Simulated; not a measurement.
The numbers below are computed, except where a source is named.
Q: The thorium ion Th22+, 68 electrons, occupied as [Xe] 4f14 (the NIST ground configuration). Level of theory: Dirac Kohn-Sham, PBE, spin-unpolarised, spherical densities, point nucleus (a radial shooting solver on a logarithmic mesh with Libxc functionals).

Spin-orbit splittings of the eigenvalues, e(l+1/2) - e(l-1/2), with zeta = 2 splitting/(2l+1) and mean radii in bohr:

| shell | occ. | splitting (eV) | zeta (eV) | <r> j=l-1/2 | <r> j=l+1/2 |
|---|---|---|---|---|---|
| 2p | 6 | 3436 | 2291 | 0.04745 | 0.05740 |
| 3p | 6 | 788.3 | 525.6 | 0.1429 | 0.1608 |
| 3d | 10 | ? | ? | 0.1388 | 0.1441 |
| 4p | 6 | 205.1 | 136.8 | 0.3288 | 0.3641 |
| 4d | 10 | 38.25 | 15.30 | 0.3609 | 0.3714 |
| 4f | 14 | 9.946 | 2.842 | 0.3599 | 0.3650 |
| 5p | 6 | 56.33 | 37.55 | 0.6825 | 0.7404 |
| 5d | 0 | 10.05 | 4.019 | 0.7870 | 0.8032 |

Estimate the 3d splitting.

A: 161.9 eV (zeta = 64.76 eV).

Cost: the run behind this took 0.17 s of wall time on one thread (processor not recorded).
